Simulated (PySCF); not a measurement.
# `c1(N(C)C)ccc[cH-]1`, [C₇H₁₀N]-, charge -1

Geometry:
```json
{"atom": "C1", "x (Å)": "-1.519", "y (Å)": "1.364", "z (Å)": "-0.447"}
{"atom": "N2", "x (Å)": "-0.969", "y (Å)": "0.041", "z (Å)": "-0.354"}
{"atom": "C3", "x (Å)": "-1.772", "y (Å)": "-0.825", "z (Å)": "0.463"}
{"atom": "C4", "x (Å)": "0.434", "y (Å)": "0.007", "z (Å)": "-0.045"}
{"atom": "C5", "x (Å)": "1.051", "y (Å)": "0.445", "z (Å)": "1.153"}
{"atom": "C6", "x (Å)": "2.438", "y (Å)": "0.223", "z (Å)": "1.021"}
{"atom": "C7", "x (Å)": "2.677", "y (Å)": "-0.349", "z (Å)": "-0.248"}
{"atom": "C8", "x (Å)": "1.437", "y (Å)": "-0.483", "z (Å)": "-0.909"}
{"atom": "H9", "x (Å)": "-1.578", "y (Å)": "1.902", "z (Å)": "0.531"}
{"atom": "H10", "x (Å)": "-2.547", "y (Å)": "1.335", "z (Å)": "-0.861"}
{"atom": "H11", "x (Å)": "-0.894", "y (Å)": "1.974", "z (Å)": "-1.115"}
{"atom": "H12", "x (Å)": "-2.806", "y (Å)": "-0.893", "z (Å)": "0.066"}
{"atom": "H13", "x (Å)": "-1.335", "y (Å)": "-1.834", "z (Å)": "0.465"}
{"atom": "H14", "x (Å)": "-1.853", "y (Å)": "-0.498", "z (Å)": "1.529"}
{"atom": "H15", "x (Å)": "0.543", "y (Å)": "0.877", "z (Å)": "2.021"}
{"atom": "H16", "x (Å)": "3.198", "y (Å)": "0.455", "z (Å)": "1.775"}
{"atom": "H17", "x (Å)": "3.654", "y (Å)": "-0.637", "z (Å)": "-0.650"}
{"atom": "H18", "x (Å)": "1.257", "y (Å)": "-0.889", "z (Å)": "-1.909"}
```

Total charge -1.

Computed, not measured: PySCF 2.14.0, TDDFT CAM-B3LYP/aug-cc-pVDZ excited states, vertical, gas phase. Geometry: PBE0-D3(BJ)/def2-SVP.

For a gas-phase anion, states above the detachment energy (about 1.5 eV, taken as minus the energy of the highest occupied orbital) lie in the continuum and depend on the basis.

(1) How strongly do the lowest singlets absorb one photon, and two photons of half the energy?

Answers

(1) δ for parallel linear polarisation; σ at the peak of a Lorentzian of half width 0.1 eV, single beam; Ω is circular over linear.
```csv
state,E (eV),f,photon λ (nm),δ (au),σ (GM),Ω,main
S1,2.72,0.000,911,1650,4.47,1.50,"HOMO→LUMO 0.67, HOMO→LUMO+2 0.27"
S2,2.83,0.000,876,930,2.73,1.50,"HOMO−1→LUMO 0.56, HOMO−1→LUMO+2 0.36"
S3,2.94,0.021,843,75.1,0.24,1.50,"HOMO→LUMO+2 0.51, HOMO→LUMO 0.24"
S4,3.07,0.000,808,174,0.60,1.50,"HOMO→LUMO+3 0.27, HOMO−1→LUMO+2 0.25"
S5,3.13,0.003,792,25.5,0.09,1.48,"HOMO→LUMO+3 0.47, HOMO−1→LUMO+3 0.27"
S6,3.15,0.013,786,25,0.09,1.50,"HOMO−1→LUMO+3 0.48, HOMO−1→LUMO+2 0.25"
```

Among these, the strongest one-photon state is S3, the strongest two-photon state S1.

The PySCF run behind this (18 atoms in its input) took 87 s of wall time on one thread of Arm Neoverse V2. The host was shared with other jobs, which can slow a run.
